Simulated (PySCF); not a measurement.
GeH2, neutral, multiplicity 1. Atoms are numbered in the order given.

```xyz
3

Ge     0.0000     0.0000     0.0659
H      0.0000    -1.1340    -1.0542
H      0.0000     1.1340    -1.0542
```

The structure is a stationary point at PBE0-D3(BJ)/def2-TZVPD. The isomer is the one that the SMILES or the coordinates give; other isomers of the formula were not compared.

Method: PySCF with M06-2X/def2-TZVPD.

Mulliken values depend strongly on the basis, most of all with diffuse functions as here. ESP charges are fitted to the potential on shells at 1.4 to 2.0 van der Waals radii. Atomic charges (e):

| atom | Mulliken | ESP fit | IAO | meta-Löwdin |
|---|---|---|---|---|
| Ge1 | -0.11 | 0.10 | 0.24 | 0.19 |
| H2 | 0.06 | -0.05 | -0.12 | -0.10 |
| H3 | 0.06 | -0.05 | -0.12 | -0.10 |
